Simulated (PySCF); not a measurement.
## Diatomics of Sr with the halogens

HF with double-zeta basis sets in PySCF, for the lowest determinant that a PBE0 search found; no spin–orbit coupling. De refers to high-spin ground-configuration atoms. A positive dipole means M(−)Sr(+).

| M | basis | reference | state (unpaired electrons) | Re (Å) | ωe (cm⁻¹) | De (eV) | μ (D) |
| --- | --- | --- | --- | --- | --- | --- | --- |
| F | def2-SVP | UHF | doublet (σ ↑) | 2.126 | 521 | 3.98 | 3.27 |
| Cl | def2-SVP | UHF | doublet (σ ↑) | 2.655 | 305 | 3.71 | 4.61 |
| I | def2-SVP | UHF | doublet (σ ↑) | 3.088 | 164 | 2.81 | 5.66 |
| At | def2-SVP | UHF | doublet (σ ↑) | 3.174 | 143 | 2.53 | 5.54 |

Q: The row for M = Br is missing. Estimate Re, ωe and De as the mean of the rows for Cl and I, and compare with the calculation.

A: The means are 2.872 Å, 234 cm⁻¹ and 3.26 eV. UHF in def2-SVP gives SrBr as a doublet (σ ↑) with Re = 2.839 Å, ωe = 210 cm⁻¹, De = 3.35 eV, so the estimate is off by +3.3 pm, +11 % and -0.09 eV.

Spin–orbit coupling is left out, which matters for elements this heavy, above all for dissociation energies. Hartree–Fock leaves out correlation, which carries a large part of most bond energies and some tenths to 1 eV of ionisation energies. States were picked by a PBE0 search and need not be the measured ground states.
